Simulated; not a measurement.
The numbers below are computed, except where a source is named.
Orbital eigenvalues (eV) of neutral hassium, [Rn] 5f14 6d6 7s2, at several levels of relativity; Dirac values are averaged over j with weights 2j + 1. Spin-unpolarised spherical Kohn-Sham, PBEsol, point nucleus unless stated (finite: rms radius 5.9666 fm), a radial shooting solver on a logarithmic mesh with Libxc functionals. A level marked "c x" has the speed of light scaled by that factor and shares open shells by 2j + 1; other Dirac levels either fill j = l - 1/2 first or share by 2j + 1.

| shell | non-rel. | scalar-rel. | scalar-rel., finite nucleus | Dirac, 2j+1 shares | change of magnitude, last against first (%) |
|---|---|---|---|---|---|
| 4s | -1836.7 | -2589.1 | -2574.2 | -2571.9 | +40.03 |
| 4p | -1667.2 | -1879.2 | -1879.8 | -1940.7 | +16.41 |
| 4d | -1348.5 | -1343.9 | -1344.4 | -1336.4 | -0.90 |
| 4f | -900.03 | -831.50 | -831.90 | -825.20 | -8.31 |
| 5s | -428.68 | -642.20 | -637.88 | -637.43 | +48.70 |
| 5p | -356.07 | -409.07 | -409.29 | -426.81 | +19.87 |
| 5d | -224.85 | -217.97 | -218.14 | -216.50 | -3.71 |
| 6s | -63.915 | -105.67 | -104.73 | -104.76 | +63.90 |
| 5f | -60.461 | -42.844 | -42.951 | -42.124 | -30.33 |
| 6p | -41.505 | -47.149 | -47.221 | -51.035 | +22.96 |
| 6d | -8.3526 | -5.1589 | -5.1988 | -5.2549 | -37.09 |
| 7s | -4.5994 | -7.8179 | -7.7334 | -7.8483 | +70.64 |

Cost: 4 timed runs behind this took 0.19 to 0.31 s of wall time each, on one thread (processor not recorded).
